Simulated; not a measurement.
Reactions of Cl₂H₄OSSi₂, SMILES `O[SiH2]S[SiH](Cl)Cl`.

Computed with an electronic-structure code on PBE0-D4/def2-TZVP structures; ΔE is electronic, products minus reactants. CCSD(T)/CBS adds triple-zeta CCSD(T) − MP2 to the extrapolated MP2 energy (def2 sets, frozen cores). This one scheme is used for every species. DFT in def2-TZVPP. One conformer a species, not always the lowest.

```
                                                                                       reaction  r2SCAN-D4 (kJ/mol)  CCSD(T)/CBS(def2) (kJ/mol)
                  `O[SiH2]S[SiH](Cl)Cl` + `CC[SiH](O)O` → `O[SiH](O)C[SiH](Cl)Cl` + `CS[SiH2]O`                  44                          45
`O[SiH2]S[SiH](Cl)Cl` + `F[Si](F)(Cl)[SiH2]Cl` → `F[Si](F)(Cl)[SiH](Cl)Cl` + `O[SiH2]S[SiH2]Cl`                   4                           5
                      `O[SiH2]S[SiH](Cl)Cl` + `CN[SiH3]` → `CN([SiH3])[SiH2]O` + `S[SiH](Cl)Cl`                  11                           5
                `O[SiH2]S[SiH](Cl)Cl` + `C=C[SiH](C)O` → `C=C[SiH](O)[SiH2]O` + `CS[SiH](Cl)Cl`                 153                         152
                                `O[SiH2]S[SiH](Cl)Cl` + `NC=O` → `O=CN[SiH2]O` + `S[SiH](Cl)Cl`                  11                           4
```

Largest T1 diagnostic: 0.016, for `NC=O`.

Wall-clock times of runs on species here (6 to 14 atoms): PBE0-D4/def2-TZVPP single point (15 runs), 0.3 to 13 s each on 2 to 4 threads, plus one NVIDIA H100 GPU for 5 of the runs; PBE0-D4/def2-TZVP vibrational analysis (8 runs), 7 s to 8.4 min each on 2 to 4 threads. They ran on various AMD EPYC and Arm Neoverse processors (where recorded). Some hosts and some GPUs were shared, and the program was a development build.
